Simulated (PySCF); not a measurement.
Species: C4H12NOPSi.
SMILES with atom numbers: `[CH2:1]=[CH:2][P@@:3]([CH3:4])([CH2:5][OH:6])=[N:7][SiH3:8]` (hydrogens: H9, H10 on C1; H11 on C2; H12, H13, H14 on C4; H15, H16 on C5; H17 on O6; H18, H19, H20 on Si8)

Computed, not measured: TDDFT CAM-B3LYP/def2-SVPD, vertical, gas phase, core orbitals frozen in the response (PySCF 2.14.0, density-fitted response routines). One conformer (not necessarily the lowest) at the PBE0-D3(BJ)/def2-SVP geometry, without solvent, vibrations or thermal averaging. Torsions of this conformer, `[CH2:1]=[CH:2][P@@:3]([CH3:4])([CH2:5][OH:6])=[N:7][SiH3:8]`: C1–C2–P3–C4 0°, C2–P3–C5–O6 162°, H–O6–C5–P3 -35°.

Relations used (vacuum, state to state): A = 0.6670 f ν̃² s⁻¹ (ν̃ in cm⁻¹); τ = 1/A; f = (2/3) ΔE |μ|² in atomic units; ∫σ dE = 109.76 f Mb·eV.

These lifetimes count emission to the ground state at the vertical energy alone; relaxation of the geometry and all other decay channels are left out.

Energies and rates of the computed singlets with f of 0.002 or more:

| state | E (eV) | A (s⁻¹) |
| --- | --- | --- |
| S1 | 5.07 | 2.03×10⁷ |
| S2 | 5.55 | 1.88×10⁷ |
| S3 | 6.47 | 9.31×10⁶ |
| S4 | 6.67 | 3.04×10⁸ |
| S5 | 6.95 | 1.41×10⁷ |
| S6 | 7.04 | 6.52×10⁶ |
| S7 | 7.29 | 5.29×10⁸ |
| S8 | 7.33 | 9.42×10⁷ |
| S9 | 7.38 | 1.43×10⁷ |
| S10 | 7.51 | 1.13×10⁸ |

Question: Go back from the rates to the oscillator strengths and transition dipoles.

Answer: f = A / (0.6670 ν̃²), and |μ| follows from f:

```csv
state,f,|μ| (D),τ,"main configurations (H = HOMO, L = LUMO)"
S1,0.018,0.97,49 ns,H→L (94%)
S2,0.014,0.82,53 ns,H-1→L (91%)
S3,0.0051,0.46,110 ns,"H→L+1 (72%), H→L+2 (10%)"
S4,0.158,2.50,3.3 ns,H-2→L (89%)
S5,0.0067,0.51,71 ns,"H-1→L+1 (66%), H-1→L+2 (12%)"
S6,0.0030,0.34,150 ns,"H→L+5 (21%), H→L+3 (19%), H→L+2 (14%)"
S7,0.229,2.88,1.9 ns,H-3→L (75%)
S8,0.040,1.21,11 ns,"H→L+2 (40%), H→L+3 (20%), H→L+8 (9%)"
S9,0.0060,0.46,70 ns,"H→L+5 (20%), H→L+7 (19%), H→L+9 (13%)"
S10,0.046,1.27,8.8 ns,"H-1→L+5 (18%), H-7→L (13%), H-1→L+3 (11%)"
```

Question: By what factor does the largest A in the list exceed the smallest?

Answer: S7 has 81 times the rate of S6.

Question: Suppose S1 emitted 0.3 eV lower with the same transition dipole. How would A change?

Answer: At fixed |μ|, A goes as the cube of the energy: (4.77/5.07)³ = 0.83, which makes τ about 59 ns.

Question: What is the integrated cross-section of all computed states together?

Answer: Σf = 0.526 over S1 to S10, so 109.76 × Σf ≈ 57.8 Mb·eV.

All these states lie below the vertical ionisation energy of 8.63 eV (ΔSCF).

The run took 4.8 min on Intel Xeon 6975P-C, one thread (shared host), and the process peaked at 1.4 GiB of memory.
